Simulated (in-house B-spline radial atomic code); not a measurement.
Orbital energies and mean radii along the 72-electron series, configuration [Xe] 4f14 5d4. The effective charge is n√(-2ε), a non-relativistic measure. Computed with an all-electron radial atomic-structure program (B-spline basis): Dirac-Hartree-Fock, average of the configuration, finite nuclei.

```csv
ion,Z,energy of 4d5/2 (Eh),mean radius of 4d5/2 (bohr),energy of 4f7/2 (Eh),mean radius of 4f7/2 (bohr),effective charge of 4d5/2
Am23+,95,-51.22,0.34159,-36.991,0.33084,40.485
Cm24+,96,-53.914,0.33603,-39.374,0.32446,41.536
Bk25+,97,-56.672,0.33064,-41.82,0.31834,42.585
Cf26+,98,?,?,?,?,?
Es27+,99,?,?,?,?,?
Fm28+,100,-65.336,0.31544,-49.534,0.30139,45.725
```

Task: Fill in the row of Cf26+.

Result: energy of 4d5/2 (Eh): -59.496; mean radius of 4d5/2 (bohr): 0.32542; energy of 4f7/2 (Eh): -44.329; mean radius of 4f7/2 (bohr): 0.31246; effective charge of 4d5/2: 43.633.

Task: Fill in the row of Es27+.

Result: energy of 4d5/2 (Eh): -62.384; mean radius of 4d5/2 (bohr): 0.32035; energy of 4f7/2 (Eh): -46.9; mean radius of 4f7/2 (bohr): 0.30681; effective charge of 4d5/2: 44.68.

Task: How does the screening of 4d5/2 change?

Result: Z less the effective charge goes from 54.52 at Z = 95 to 54.28 at Z = 100; as the effective charge is taken from the energy by the non-relativistic formula, relativistic binding enters this too.

Run times: 6 timed runs behind this needed 0.97 to 1.2 s of wall time each (median 1.2 s), on one thread (processor not recorded).
